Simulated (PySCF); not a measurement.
Isomers of C6H8N2O, mass 124.064 u with the commonest isotopes. Method used: CAM-B3LYP/def2-SVPD in PySCF (dipole) on a GFN2-xTB geometry, gas phase. One conformer each, none proved a minimum here; rigid rotors.

Problem. Order these by rotational constant C, smallest first.
A. `[CH2:1]=[N:2][C@@H:3]1[CH:4]=[CH:5][C@H:6]1[NH:7][CH:8]=[O:9]` with C1–N2–C3–C4 134°, C5–C6–N7–C8 -158°, C6–N7–C8–O9 3°
B. `[CH3:1][O:2][c:3]1[n:4][cH:5][cH:6][n:7][c:8]1[CH3:9]` with C1–O2–C3–N4 0° (2-methoxy-3-methylpyrazine)
C. `[CH3:1][c:2]1[n:3][c:4]([CH:5]2[CH2:6][CH2:7]2)[n:8][o:9]1` with N3–C4–C5–C6 -35°
D. `[CH3:1][O:2][c:3]1[cH:4][c:5]([CH3:6])[cH:7][n:8][n:9]1` with C1–O2–C3–C4 180°

Solution. D (910.0 MHz), C (938.1 MHz), A (978.9 MHz), B (1030 MHz).

Problem. Order these by radius of gyration √(Σ m r²/M), smallest first.
A. `[CH3:1][O:2][c:3]1[n:4][cH:5][cH:6][n:7][c:8]1[CH3:9]` with C1–O2–C3–N4 0° (2-methoxy-3-methylpyrazine)
B. `[CH2:1]=[N:2][C@@H:3]1[CH:4]=[CH:5][C@H:6]1[NH:7][CH:8]=[O:9]` with C1–N2–C3–C4 134°, C5–C6–N7–C8 -158°, C6–N7–C8–O9 3°
C. `[CH3:1][O:2][c:3]1[cH:4][c:5]([CH3:6])[cH:7][n:8][n:9]1` with C1–O2–C3–C4 180°

Solution. A (1.995 Å), B (2.085 Å), C (2.122 Å).

Problem. Order these by rotational constant B, largest first.
A. `[CH2:1]=[N:2][C@@H:3]1[CH:4]=[CH:5][C@H:6]1[NH:7][CH:8]=[O:9]` with C1–N2–C3–C4 134°, C5–C6–N7–C8 -158°, C6–N7–C8–O9 3°
B. `[CH3:1][O:2][c:3]1[cH:4][c:5]([CH3:6])[cH:7][n:8][n:9]1` with C1–O2–C3–C4 180°
C. `[CH3:1][c:2]1[n:3][c:4]([CH:5]2[CH2:6][CH2:7]2)[n:8][o:9]1` with N3–C4–C5–C6 -35°
D. `[CH3:1][O:2][c:3]1[n:4][cH:5][cH:6][n:7][c:8]1[CH3:9]` with C1–O2–C3–N4 0°

Solution. D (1672 MHz), A (1454 MHz), B (1166 MHz), C (1095 MHz).

```json
{"SMILES": "C=N[C@@H]1C=C[C@H]1NC=O", "point group": "C1", "Ia (u·Å²)": "214.71", "Ib (u·Å²)": "347.51", "Ic (u·Å²)": "516.28", "κ": "-0.31", "μa (D)": "0.12", "μb (D)": "3.05", "μc (D)": "1.44"}
{"SMILES": "COc1nccnc1C", "point group": "Cs", "Ia (u·Å²)": "194.54", "Ib (u·Å²)": "302.27", "Ic (u·Å²)": "490.53", "κ": "-0.18", "μa (D)": "1.23", "μb (D)": "0.67", "μc (D)": "0.00"}
{"SMILES": "COc1cc(C)cnn1", "point group": "–", "Ia (u·Å²)": "128.19", "Ib (u·Å²)": "433.45", "Ic (u·Å²)": "555.33", "κ": "-0.83", "μa (D)": "1.58", "μb (D)": "2.68", "μc (D)": "0.05"}
{"SMILES": "Cc1nc(C2CC2)no1", "point group": "–", "Ia (u·Å²)": "119.47", "Ib (u·Å²)": "461.74", "Ic (u·Å²)": "538.74", "κ": "-0.90", "μa (D)": "0.30", "μb (D)": "1.96", "μc (D)": "0.03"}
```

Run times: 4 timed runs behind this (TDDFT CAM-B3LYP/def2-SVPD; inputs of 17 atoms) needed 43 s to 2.6 min of wall time each, on one thread of Arm Neoverse V1 or Intel Xeon (where recorded). Some hosts were shared, so the times are rough.
